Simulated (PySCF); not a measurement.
This PySCF input asks for the NMR shieldings of SMILES CC(C)(C)B(N)CB(F)F, C5H13B2F2N; the geometry comes from GFN2-xTB.

```python
import basis_set_exchange as bse
import numpy as np
from pyscf import gto, dft
from pyscf.prop import nmr

atoms = """
C    -1.322014   -1.123945    1.094548
C    -0.848880    0.028757    0.193819
C    -1.999425    0.379277   -0.760689
C    -0.576496    1.256939    1.077518
B     0.501331   -0.378706   -0.583255
N     0.552854   -0.444697   -1.959746
C     1.858572   -0.706616    0.225147
B     2.856380    0.470777    0.015831
F     3.017725    1.472526    0.864495
F     3.588346    0.603654   -1.084081
H    -2.232189   -0.843650    1.622873
H    -1.531692   -2.011722    0.501751
H    -0.565696   -1.378271    1.832205
H    -2.883583    0.669750   -0.195314
H    -2.264813   -0.475393   -1.379702
H    -1.726677    1.211100   -1.406700
H    -1.478576    1.547740    1.614223
H     0.203732    1.049323    1.804503
H    -0.252212    2.098670    0.469525
H    -0.230483   -0.256320   -2.562083
H     1.396491   -0.650953   -2.469395
H     2.276605   -1.624881   -0.185704
H     1.655948   -0.866374    1.280307
"""
names = dict.fromkeys(["C", "B", "N", "F", "H"], "pcSseg-1")
basis = {el: gto.basis.parse(bse.get_basis(n, elements=[el], fmt="nwchem")) for el, n in names.items()}
mol = gto.M(atom=atoms, basis=basis, charge=0, verbose=0)
mf = dft.RKS(mol, xc="PBE0")
mf.grids.level = 2
mf.grids.alignment = dft.numint.BLKSIZE   # the property module wants whole blocks of grid points
mf.conv_tol = 1e-9
mf.kernel()

calc = nmr.RKS(mf)   # GIAO
C = mf.mo_coeff
Co = C[:, mf.mo_occ > 0]
resp = mf.gen_response(singlet=True, hermi=2)
def vind(x):   # induced exchange potential for any number of trial vectors
    d = np.einsum("pi,xij,qj->xpq", C, 2 * x.reshape(-1, C.shape[1], Co.shape[1]), Co, optimize=True)
    return np.einsum("xpq,pi,qj->xij", resp(d - d.transpose(0, 2, 1)), C, Co, optimize=True).ravel()
mo1, _ = nmr.rhf.solve_mo1(calc, with_cphf=vind)
sigma = calc.kernel(mo1)
for i, s in enumerate(sigma):   # ppm
    print("%2d %-2s %9.2f" % (i, mol.atom_pure_symbol(i), np.trace(s) / 3))
```

Task: What are the results?

Result: 
```
 0 C     157.99
 1 C     161.97
 2 C     158.91
 3 C     158.35
 4 B      56.36
 5 N     159.59
 6 C     179.18
 7 B      71.51
 8 F     240.51
 9 F     244.73
10 H      30.95
11 H      30.88
12 H      30.52
13 H      30.95
14 H      30.68
15 H      30.71
16 H      30.97
17 H      30.38
18 H      30.94
19 H      27.66
20 H      27.63
21 H      31.12
22 H      30.70
```

These numbers come from an equivalent density-fitted implementation of the same equations, which agrees with the script to about 0.01 ppm for H and up to a few tenths of a ppm for heavy atoms, so last digits may differ.

Size and cost of the density-fitted run: 235 basis functions, 59 s wall time on 1 thread of an Arm Neoverse V1, shared host; peak memory 1.1 GiB.
